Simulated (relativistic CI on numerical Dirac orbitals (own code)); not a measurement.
## Level scheme of Md41+

These numbers are calculated, not measured: Dirac-Coulomb-Breit CI, orbitals from a KLI potential per configuration, model QED, unscaled Slater integrals (own radial code, finite nucleus).

Configuration list (outside the closed core [Ar] 3d10 4s2): 4p⁶4d¹⁰4f¹⁴, 4p⁶4d¹⁰4f¹³5s, 4p⁶4d¹⁰4f¹²5s², 4p⁶4d¹⁰4f¹³5p, 4p⁶4d¹⁰4f¹²5s5p, 4p⁶4d¹⁰4f¹³5d, 4p⁶4d¹⁰4f¹²5p², 4p⁶4d¹⁰4f¹²5s5d, 4p⁶4d⁹4f¹⁴5s, 4p⁶4d⁹4f¹³5s², 4p⁶4d¹⁰4f¹²5p5d, 4p⁶4d¹⁰4f¹³5f, 4p⁶4d⁹4f¹³5s5p, 4p⁶4d⁹4f¹⁴5p, 4p⁶4d¹⁰4f¹³6s, 4p⁶4d¹⁰4f¹²5d², 4p⁶4d¹⁰4f¹³5g, 4p⁶4d⁹4f¹³5p², 4p⁶4d⁹4f¹³5s5d, 4p⁶4d¹⁰4f¹³6p, 4p⁶4d⁸4f¹⁴5s², 4p⁶4d⁹4f¹⁴5d, 4p⁵4d¹⁰4f¹³5s², 4p⁶4d¹⁰4f¹³6d, 4p⁶4d⁹4f¹³5p5d, 4p⁵4d¹⁰4f¹⁴5s, 4p⁶4d⁸4f¹⁴5s5p, 4p⁶4d¹⁰4f¹³6f, 4p⁵4d¹⁰4f¹³5s5p, 4p⁶4d⁹4f¹⁴5f, 4p⁶4d¹⁰4f¹³7s, 4p⁶4d⁹4f¹³5d², 4p⁶4d¹⁰4f¹³7p, 4p⁶4d⁸4f¹⁴5p², 4p⁶4d⁸4f¹⁴5s5d, 4p⁵4d¹⁰4f¹³5p². Levels of other configurations are missing.

```tsv
No.	Configuration	Term	J	E (Ry)	%	Lifetime (s)	jj configuration (%)
1	4p⁶4d¹⁰4f¹⁴	¹S	0	0.0000	100		closed (100)
2	4p⁶4d¹⁰4f¹³5s	³F°	4	20.0611	100		4f7/2^7 5s (100)
3	4p⁶4d¹⁰4f¹³5s	¹F°	3	20.1364	52		4f7/2^7 5s (100)
4	4p⁶4d¹⁰4f¹³5s	³F°	2	21.5717	100	1.51e-05	4f5/2^5 4f7/2^8 5s (100)
5	4p⁶4d¹⁰4f¹³5s	³F°	3	21.6356	52		4f5/2^5 4f7/2^8 5s (100)
6	4p⁶4d¹⁰4f¹³5p	³D	3	26.5719	57	1.63e-11	4f7/2^7 5p1/2 (100)
7	4p⁶4d¹⁰4f¹³5p	³G	4	26.6262	43	1.60e-11	4f7/2^7 5p1/2 (100)
8	4p⁶4d¹⁰4f¹³5p	³G	3	28.0927	75	1.61e-11	4f5/2^5 4f7/2^8 5p1/2 (100)
9	4p⁶4d¹⁰4f¹³5p	³F	2	28.2047	43	1.56e-11	4f5/2^5 4f7/2^8 5p1/2 (100)
10	4p⁶4d¹⁰4f¹³5p	³G	5	36.9326	100	9.04e-13	4f7/2^7 5p3/2 (100)
11	4p⁶4d¹⁰4f¹³5p	¹D	2	36.9558	53	9.59e-13	4f7/2^7 5p3/2 (99)
12	4p⁶4d¹⁰4f¹³5p	¹F	3	37.0818	43	9.09e-13	4f7/2^7 5p3/2 (100)
13	4p⁶4d¹⁰4f¹³5p	³F	4	37.2158	72	8.68e-13	4f7/2^7 5p3/2 (100)
14	4p⁶4d¹⁰4f¹³5p	³D	1	38.3090	100	9.62e-13	4f5/2^5 4f7/2^8 5p3/2 (100)
15	4p⁶4d¹⁰4f¹³5p	³G	4	38.5060	53	9.03e-13	4f5/2^5 4f7/2^8 5p3/2 (100)
16	4p⁶4d¹⁰4f¹³5p	³F	2	38.5994	55	8.98e-13	4f5/2^5 4f7/2^8 5p3/2 (99)
17	4p⁶4d¹⁰4f¹³5p	³F	3	38.7063	49	8.71e-13	4f5/2^5 4f7/2^8 5p3/2 (100)
18	4p⁶4d¹⁰4f¹²5s²	³H	6	40.8952	93		4f7/2^6 (98)
19	4p⁶4d¹⁰4f¹²5s²	³F	4	41.0239	60	3.21e-08	4f7/2^6 (99)
20	4p⁶4d¹⁰4f¹²5s²	¹D	2	41.5159	53	3.83e-08	4f7/2^6 (97)
21	4p⁶4d¹⁰4f¹²5s²	³P	0	42.3141	61		4f7/2^6 (96)
22	4p⁶4d¹⁰4f¹²5s²	³H	5	42.3511	99	7.91e-06	4f5/2^5 4f7/2^7 (99)
23	4p⁶4d¹⁰4f¹²5s²	¹G	4	42.5126	37	6.69e-08	4f5/2^5 4f7/2^7 (99)
24	4p⁶4d¹⁰4f¹²5s²	³F	3	42.5565	99	1.33e-07	4f5/2^5 4f7/2^7 (99)
25	4p⁶4d¹⁰4f¹²5s²	³P	2	42.9960	57	2.52e-07	4f5/2^5 4f7/2^7 (94)
26	4p⁶4d¹⁰4f¹²5s²	¹I	6	43.1204	93		4f5/2^5 4f7/2^7 (98)
27	4p⁶4d¹⁰4f¹²5s²	³P	1	43.2972	99		4f5/2^5 4f7/2^7 (99)
28	4p⁶4d¹⁰4f¹²5s²	³H	4	43.9460	69	1.11e-07	4f5/2^4 4f7/2^8 (99)
29	4p⁶4d¹⁰4f¹²5s²	¹D	2	44.3820	45	2.97e-07	4f5/2^4 4f7/2^8 (96)
30	4p⁶4d¹⁰4f¹²5s²	¹S	0	45.4389	61		4f5/2^4 4f7/2^8 (96)
31	4f¹²(3H)5s<4H>5p	⁵G°	6	46.6648	39	1.03e-09	4f7/2^6 5s 5p1/2 (98)
32	4p⁶4d¹⁰4f¹³5d	³P°	2	46.7644	64	5.37e-13	4f7/2^7 5d3/2 (98)
33	4f¹²(1G)5s<2G>5p	³G°	4	46.8076	22	2.22e-09	4f7/2^6 5s 5p1/2 (100)
34	4p⁶4d¹⁰4f¹³5d	³H°	5	46.9539	50	4.87e-13	4f7/2^7 5d3/2 (99)
35	4p⁶4d¹⁰4f¹³5d	³F°	3	47.0773	42	4.93e-13	4f7/2^7 5d3/2 (99)
36	4f¹²(3H)5s<4H>5p	³I°	7	47.1297	45	3.79e-11	4f7/2^6 5s 5p1/2 (97)
37	4p⁶4d¹⁰4f¹²5s5p	³H°	6	47.1613	25	4.12e-11	4f7/2^6 5s 5p1/2 (97)
38	4p⁶4d¹⁰4f¹³5d	³G°	4	47.1649	45	4.75e-13	4f7/2^7 5d3/2 (99)
39	4f¹²(3H)5s<2H>5p	³G°	5	47.1814	39	3.30e-11	4f7/2^6 5s 5p1/2 (97)
40	4f¹²(3F)5s<4F>5p	³G°	5	47.2655	38	3.77e-11	4f7/2^6 5s 5p1/2 (99)
41	4f¹²(3F)5s<2F>5p	³F°	3	47.2896	25	3.77e-11	4f7/2^6 5s 5p1/2 (99)
42	4p⁶4d¹⁰4f¹²5s5p	³F°	4	47.2901	25	3.77e-11	4f7/2^6 5s 5p1/2 (99)
43	4f¹²(1D)5s<2D>5p	³D°	2	47.3082	27	1.05e-08	4f7/2^6 5s 5p1/2 (98)
44	4f¹²(1D)5s<2D>5p	³D°	1	47.7483	42	3.48e-11	4f7/2^6 5s 5p1/2 (96)
45	4f¹²(1D)5s<2D>5p	³F°	3	47.7686	27	3.81e-11	4f7/2^6 5s 5p1/2 (97)
46	4f¹²(1D)5s<2D>5p	³F°	2	47.7761	26	3.54e-11	4f7/2^6 5s 5p1/2 (96)
47	4f¹²(1S)5s<2S>5p	³P°	0	48.1060	58	2.86e-08	4f7/2^6 5s 5p1/2 (96)
48	4f¹²(3H)5s<4H>5p	⁵I°	5	48.1621	28	1.40e-09	4f5/2^5 4f7/2^7 5s 5p1/2 (99)
49	4f¹²(1G)5s<2G>5p	³G°	4	48.2983	24	4.16e-10	4f5/2^5 4f7/2^7 5s 5p1/2 (99)
50	4f¹²(3F)5s<4F>5p	⁵G°	3	48.3487	28	6.19e-10	4f5/2^5 4f7/2^7 5s 5p1/2 (99)
51	4p⁶4d¹⁰4f¹³5d	³H°	4	48.4456	86	4.86e-13	4f5/2^5 4f7/2^8 5d3/2 (99)
52	4p⁶4d¹⁰4f¹³5d	³P°	1	48.4489	46	5.27e-13	4f5/2^5 4f7/2^8 5d3/2 (73)
53	4p⁶4d¹⁰4f¹³5d	³F°	2	48.5396	58	5.00e-13	4f5/2^5 4f7/2^8 5d3/2 (98)
54	4f¹²(1S)5s<2S>5p	³P°	1	48.5697	36	3.54e-12	4f7/2^6 5s 5p1/2 (88)
55	4f¹²(3H)5s<4H>5p	⁵I°	6	48.6082	31	3.58e-11	4f5/2^5 4f7/2^7 5s 5p1/2 (99)
56	4f¹²(3H)5s<4H>5p	³H°	5	48.6218	25	3.53e-11	4f5/2^5 4f7/2^7 5s 5p1/2 (98)
57	4p⁶4d¹⁰4f¹²5s5p	³G°	4	48.6865	27	2.92e-11	4f5/2^5 4f7/2^7 5s 5p1/2 (98)
58	4f¹²(3F)5s<4F>5p	⁵F°	2	48.7114	25	7.08e-11	4f5/2^5 4f7/2^7 5s 5p1/2 (95)
59	4p⁶4d¹⁰4f¹³5d	³G°	3	48.7130	70	4.84e-13	4f5/2^5 4f7/2^8 5d3/2 (97)
60	4f¹²(3F)5s<4F>5p	³G°	5	48.7864	28	3.33e-11	4f5/2^5 4f7/2^7 5s 5p1/2 (99)
61	4f¹²(1G)5s<2G>5p	³F°	4	48.7918	20	3.39e-11	4f5/2^5 4f7/2^7 5s 5p1/2 (98)
62	4p⁶4d¹⁰4f¹³5d	³H°	6	48.7975	97	1.81e-12	4f7/2^7 5d5/2 (97)
63	4f¹²(1G)5s<2G>5p	³G°	3	48.8295	25	1.93e-11	4f5/2^5 4f7/2^7 5s 5p1/2 (97)
64	4p⁶4d¹⁰4f¹³5d	¹D°	2	48.8318	54	1.92e-12	4f7/2^7 5d5/2 (87)
65	4f¹²(3F)5s<4F>5p	⁵G°	4	48.8405	30	2.63e-11	4f5/2^5 4f7/2^7 5s 5p1/2 (97)
66	4f¹²(3F)5s<2F>5p	³G°	3	48.8559	28	2.49e-11	4f5/2^5 4f7/2^7 5s 5p1/2 (98)
67	4f¹²(1I)5s<2I>5p	³K°	6	48.9483	40	7.23e-11	4f5/2^5 4f7/2^7 5s 5p1/2 (96)
68	4f¹²(3F)5s<2F>5p	³F°	2	48.9529	26	1.26e-11	4f5/2^5 4f7/2^7 5s 5p1/2 (88)
69	4f¹²(3P)5s<4P>5p	⁵D°	1	49.0420	39	2.51e-11	4f5/2^5 4f7/2^7 5s 5p1/2 (98)
70	4p⁶4d¹⁰4f¹³5d	¹F°	3	49.0424	46	1.75e-12	4f7/2^7 5d5/2 (95)
```

Energies count from the lowest computed level; ° marks odd parity; lifetimes are radiative, by E1, M1, E2, M2 decay to levels of this space only; some are left blank where a channel outside the calculation adds to the decay or the decay crosses a small, uncertain gap. Percentages are summed over parent terms; the parents shown are those of the largest component, closed shells are left out there, and <> holds an intermediate term. Filled j subshells are mostly left out of the jj labels.

The mean weight of the leading LS term, summed over parents, in these 70 levels is 52 %, and that of the leading jj configuration (from the same eigenvectors) 98 %, so jj coupling describes them better and the LS labels are nominal.

At this charge energies of transitions that change n are usually good to better than 1 %, and those within a shell (Δn = 0) to a few per cent.

LS names give the leading component of a level, which can be under half, so a name can repeat, a term be missing and a line seem to break the LS rules.

Timing: the run behind this took 6 s on one thread (processor not recorded).
